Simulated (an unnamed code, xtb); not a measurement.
Relative energy of two isomers of C4H6Mg

Structure X is `C1=C[CH2][Mg][CH2]1`, a singlet and structure Y is `CCC#[C][MgH]`, a singlet. Both are isolated molecules in the gas phase, relaxed with B3LYP-D3(BJ)/def2-SVP.

X (Å):

```yaml
atoms:
  - { symbol: C, position_ang: [-1.5666, 0.3140, -2.4264] }
  - { symbol: C, position_ang: [-0.8626, 0.5417, -1.2350] }
  - { symbol: C, position_ang: [0.4814, 0.9888, -1.1859] }
  - { symbol: C, position_ang: [-1.0148, 0.5050, -3.7178] }
  - { symbol: Mg, position_ang: [0.9844, -0.4771, -2.9573] }
  - { symbol: H, position_ang: [-2.4983, -0.2576, -2.3527] }
  - { symbol: H, position_ang: [-1.2943, 0.1316, -0.3154] }
  - { symbol: H, position_ang: [0.8131, 1.7744, -1.8771] }
  - { symbol: H, position_ang: [0.9952, 1.0213, -0.2223] }
  - { symbol: H, position_ang: [-1.5871, 0.1863, -4.5921] }
  - { symbol: H, position_ang: [-0.3887, 1.3858, -3.9109] }
```

Y (Å):

```yaml
atoms:
  - { symbol: C, position_ang: [0.2577, 2.0628, -3.0361] }
  - { symbol: C, position_ang: [0.5841, 0.6279, -2.5928] }
  - { symbol: C, position_ang: [-0.5583, -0.0729, -2.0080] }
  - { symbol: C, position_ang: [-1.5343, -0.6384, -1.5208] }
  - { symbol: Mg, position_ang: [-3.1384, -1.5701, -0.7192] }
  - { symbol: H, position_ang: [1.1473, 2.5468, -3.4686] }
  - { symbol: H, position_ang: [-0.0852, 2.6679, -2.1830] }
  - { symbol: H, position_ang: [-0.5410, 2.0666, -3.7935] }
  - { symbol: H, position_ang: [0.9598, 0.0488, -3.4557] }
  - { symbol: H, position_ang: [1.4113, 0.6443, -1.8605] }
  - { symbol: H, position_ang: [-4.4794, -2.3476, -0.0488] }
```

Q: Estimate E(Y) − E(X) at the level CCSD(T)/def2-SVP + ΔMP2/def2-TZVPP.

A: Not settled: CCSD(T)/def2-SVP + ΔMP2/def2-TZVPP gives E(Y) − E(X) = +2.4 kcal/mol, but this leans on the basis-set step: CCSD(T) alone gives −1.0 kcal/mol.

How the difference moves with the method:

```csv
level,geometry,E(Y) − E(X) (kcal/mol),departure from the last row (kcal/mol),"job, with rough time for the two"
GFN2-xTB,GFN2-xTB,+6.3,+3.9,optimisation
HF/STO-3G,GFN2-xTB,−45.7,−48.1,"single point, 0.38 s"
r2SCAN-D4/def2-SVP,GFN2-xTB,+8.6,+6.2,"single point, 3.4 s"
B3LYP-D3(BJ)/def2-SVP,B3LYP-D3(BJ)/def2-SVP,+5.2,+2.8,"optimisation, 35 s"
HF/def2-SVP,B3LYP-D3(BJ)/def2-SVP,−18.5,−20.9,part of the CCSD(T) run
MP2/def2-SVP,B3LYP-D3(BJ)/def2-SVP,0.0,−2.4,part of the CCSD(T) run
CCSD(T)/def2-SVP,B3LYP-D3(BJ)/def2-SVP,−1.0,−3.4,single point
CCSD(T)/def2-SVP + ΔMP2/def2-TZVPP,B3LYP-D3(BJ)/def2-SVP,+2.4,,"single point, 40 s"
```

As drawn, Y has 1 C≡C, 1 Mg–H in place of 1 C=C, 1 C–Mg, 1 C–H. Structure X has a 5-membered ring, Y no ring.

HF/STO-3G, HF/def2-SVP, CCSD(T)/def2-SVP put the two in the other order. MP2/def2-SVP finds them nearly level. The largest departure from CCSD(T)/def2-SVP + ΔMP2/def2-TZVPP is that of HF/STO-3G, 48.1 kcal/mol. The last row adds to CCSD(T) the change of the MP2 difference between the two basis sets, here +3.4 kcal/mol, a large step that makes the value less sure.

With harmonic frequencies from B3LYP-D3(BJ)/def2-SVP (ideal gas, rigid rotor, one conformer each, 1000 K, 1 atm): on the last row, ΔE + ΔZPE = −0.4, ΔH = +0.8, ΔG = −6.6 kcal/mol.

The correlated steps freeze 5 core orbitals; the last core shell of Mg is correlated, in a basis made for valence electrons. Run with the unnamed code, xtb 6.7.1; the last row on 2 threads of Intel(R) Xeon(R) Processor @ 2.70GHz on a shared host.
